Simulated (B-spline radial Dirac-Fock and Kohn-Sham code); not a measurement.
## M5 emission of Bk⁵⁺

System: the Bk⁵⁺ ion, [Rn] 5f6.

Calculated with a radial B-spline solver, using independent-particle rates on relativistic LDA orbitals of the hole state (multipoles up to L = 3, Coulomb Auger matrix elements, transition energies from Dirac-Fock).

```csv
line,multipole,energy (eV),rate (s⁻¹),share (%)
M5-N3,E1,2875.3,9.32e+12,2.60
M5-N6,E1,3617.3,1.60e+13,4.46
M5-N7,E1,3632.2,3.14e+14,87.4
M5-O3,E1,3881.5,2.28e+12,0.634
M5-P3,E1,4124.2,4.45e+11,0.124
M5-O6,E1,4133.6,8.18e+11,0.228
M5-O7,E1,4135.3,1.61e+13,4.47
```

The listed lines hold 100.0 % of the radiative rate. The radiative width is 0.236 eV in the length form and 0.237 eV in the velocity form; the two differ because the transition energies are not eigenvalue differences of the potential that gave the orbitals.
